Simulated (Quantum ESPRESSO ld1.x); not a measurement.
Problem. Pa33+, configuration [Kr] 4d10 4f12. Method: scalar-relativistic Kohn-Sham, LDA (Slater exchange, VWN5 correlation), spin-polarised, spherical densities, point nucleus; open shells are filled with parallel spins first; computed with ld1.x of Quantum ESPRESSO 7.5. Some entries of the table are withheld. Estimate them.

orbital,occ.,eigenvalue (hartree),<1/r> (bohr^-1)
1s down,1,-4190.90,120.6
1s up,1,-4190.90,120.6
2s up,1,-811.777,28.40
2s down,1,-811.771,28.40
2p up,3,-683.249,23.82
2p down,3,-683.244,23.82
3s up,1,-232.272,10.49
3s down,1,-232.179,10.49
3p up,3,-196.468,9.201
3p down,3,-196.371,9.204
3d up,5,-165.075,8.552
3d down,5,-164.998,8.555
4s up,1,-85.2663,4.653
4s down,1,-85.1328,4.651
4p up,3,-73.2945,4.128
4p down,3,-73.1694,4.126
4d up,5,(1),3.769
4d down,5,(2),3.766
4f up,7,(3),3.472
4f down,5,(4),3.470

Solution. 
(1) 4d up eigenvalue (hartree): -61.2319
(2) 4d down eigenvalue (hartree): -61.1092
(3) 4f up eigenvalue (hartree): -48.6136
(4) 4f down eigenvalue (hartree): -48.4763

The run behind this took 0.83 s of wall time on one thread (processor not recorded).
